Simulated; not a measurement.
Spin states of Si(Me)3(Vi), started from a rough parent molecule geometry. Each multiplicity (1, 3) was relaxed separately from this start (or a copy with other small noise):

```xyz
18

C      2.1916    -0.8766     1.1107
C      1.6009     0.1728     0.6246
Si    -0.2129     0.1644    -0.1370
C     -0.6075     1.9369    -0.7101
C     -1.4369    -0.4277     1.2258
C     -0.2747    -1.0238    -1.6021
H      3.1816    -0.7938     1.4992
H      1.7091    -1.8265     1.1051
H      2.0955     1.1309     0.6051
H     -1.6435     1.9750    -1.1034
H      0.0236     2.2640    -1.5103
H     -0.6380     2.6793     0.1228
H     -1.4353     0.2567     2.0487
H     -2.4689    -0.4156     0.8694
H     -1.1913    -1.4122     1.5970
H      0.3882    -0.7242    -2.3882
H     -0.0143    -2.0154    -1.3122
H     -1.2674    -1.0642    -2.0451
```

Charge 0. Energies are electronic, without zero-point terms. Runs at multiplicity 5 are not shown (unconverged, doubtful or too high), so this orders the listed states alone. The multiplicity alone is fixed; the spatial state is the one that the search reached.

Question: Give the order of the spin states from PBE0/def2-SVP (unrestricted).

Answer: Singlet < triplet. The singlet lies lowest; the triplet follows 57.1 kcal/mol above it.

| state | ΔE (kcal/mol) | <S²> | point group | bonding | Hessian |
|---|---|---|---|---|---|
| singlet | 0.0 | 0.00 | Cs | same bonds, tetrahedral | minimum |
| triplet | 57.1 | 2.01 | Cs | same bonds, tetrahedral | minimum |

- singlet: distances Si3–C2 1.881 Å, Si3–C4 1.886 Å, Si3–C5 1.883 Å, Si3–C6 1.886 Å; angles at Si3 109, 109, 109, 110, 110, 110°.
- triplet: distances Si3–C2 1.878 Å, Si3–C4 1.884 Å, Si3–C5 1.887 Å, Si3–C6 1.887 Å; angles at Si3 109, 109, 109, 109, 110, 110°.
